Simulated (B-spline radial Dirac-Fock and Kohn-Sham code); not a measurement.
**X-ray form factors of curium in several charge states**

Calculated with a radial B-spline solver, using Dirac-Fock orbitals of the configuration average with a finite nucleus.

Configurations: Cm¹⁰⁺ [Xe] 4f14 5d10 5f4 6s2 6p2; Cm¹¹⁺ [Xe] 4f14 5d10 5f3 6s2 6p2; Cm¹²⁺ [Xe] 4f14 5d10 5f2 6s2 6p2. The first column is f₀ of Cm¹⁰⁺, the others are differences from it.

| s (Å⁻¹) | Cm¹⁰⁺ | Δ Cm¹¹⁺ | Δ Cm¹²⁺ |
| --- | --- | --- | --- |
| 0 | 86.000 | -1.000 | -2.000 |
| 0.05 | 85.489 | -0.968 | -1.939 |
| 0.1 | 84.004 | -0.878 | -1.766 |
| 0.15 | 81.681 | -0.746 | -1.510 |
| 0.2 | 78.718 | -0.591 | -1.208 |
| 0.25 | 75.335 | -0.434 | -0.900 |
| 0.3 | 71.743 | -0.292 | -0.617 |
| 0.35 | 68.118 | -0.174 | -0.379 |
| 0.4 | 64.591 | -0.083 | -0.193 |
| 0.45 | 61.243 | -0.019 | -0.058 |
| 0.5 | 58.116 | +0.022 | +0.032 |
| 0.6 | 52.562 | +0.059 | +0.116 |
| 0.7 | 47.859 | +0.058 | +0.121 |
| 0.8 | 43.856 | +0.042 | +0.089 |
| 0.9 | 40.409 | +0.020 | +0.045 |
| 1 | 37.396 | +0.001 | +0.004 |
| 1.1 | 34.721 | -0.014 | -0.027 |
| 1.2 | 32.306 | -0.021 | -0.044 |
| 1.4 | 28.057 | -0.021 | -0.045 |
| 1.6 | 24.435 | -0.012 | -0.025 |
